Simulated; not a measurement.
Two isomers of CH7FOSi2: A = `O[SiH](F)C[SiH3]`, B = `FC[SiH2]O[SiH3]`.

Program: an electronic-structure code. Geometries: PBE0-D4/def2-TZVP. ΔE: electronic, gas phase. CBS: MP2 limit from def2 TZ/QZ plus the TZ coupled-cluster correction, frozen cores. DFT in def2-TZVPP. B3LYP here is the variant with VWN-RPA as its local correlation; programs differ in this. One conformer a species, not always the lowest.

Which isomer does CCSD(T)/CBS put lower? Give the gap. (Estimate.)

The calculation gave: A, by 42.6 kcal/mol.

Give E(B) − E(A) in kcal/mol with r2SCAN-D4, HF/def2-TZVPP, PBE-D4, B3LYP-D4, MP2/def2-TZVPP, ωB97M-V, CCSD(T)/def2-TZVPP. (Best estimate.)

The calculation gave: r2SCAN-D4 42.1, HF/def2-TZVPP 36.1, PBE-D4 41.1, B3LYP-D4 38.7, MP2/def2-TZVPP 44.4, ωB97M-V 41.5, CCSD(T)/def2-TZVPP 41.8. None reverses the order clearly.

Largest T1 diagnostic: 0.011.

From PBE to PBE0 (25 % exact exchange), in def2-TZVPP and without D4, E(B) − E(A) moves by +0.8 kcal/mol. In def2-TZVPP, CCSD(T) changes the Hartree–Fock value by +5.8 kcal/mol (the triples alone add +0.6 kcal/mol) and MP2 changes it by +8.3 kcal/mol.

Wall times of runs on species here (12 atoms): PBE-D4/def2-TZVPP single point (2 runs), 2.8 to 4.1 s each; CCSD(T)/def2-TZVPP single point (2 runs), 3.9 to 4.8 min each. They ran on 4 threads of Arm Neoverse V1. The hosts were shared with other jobs. The program was a development build.
